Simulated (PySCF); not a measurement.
Calculation: PBE0-D3(BJ)/def2-TZVP (PySCF). All species are isolated molecules in the gas phase. One relaxed conformer stands for a flexible species; it need not be the lowest. Delta-SCF ions had no search for a lower state. Excitations are Tamm–Dancoff values on a coarser integration grid. The basis has no diffuse functions, so Rydberg states are missing or too high.

Reference species (SMILES): `C/C=C/S` (C–C–S–H torsion 0°) (neutral, multiplicity 1).

```json
{
  "vertical ionisation energy (Delta-SCF)": "8.30 eV",
  "S1–T1 gap (TDA)": "1.36 eV",
  "HOMO–LUMO gap": "6.50 eV",
  "brightest of the four lowest singlets (TDA)": "6.18 eV"
}
```

Changed species: `CC(C)=S`.

**Question.** Predict the effect on the vertical ionisation energy (Delta-SCF), S1–T1 gap (TDA), HOMO–LUMO gap and brightest of the four lowest singlets (TDA).

**Answer.** the vertical ionisation energy (Delta-SCF) rises by 0.14 eV, to 8.44 eV; the S1–T1 gap (TDA) decreases by 0.83 eV, to 0.53 eV; the HOMO–LUMO gap drops by 2.09 eV, to 4.41 eV; the brightest of the four lowest singlets (TDA) rises by 0.16 eV, to 6.34 eV.
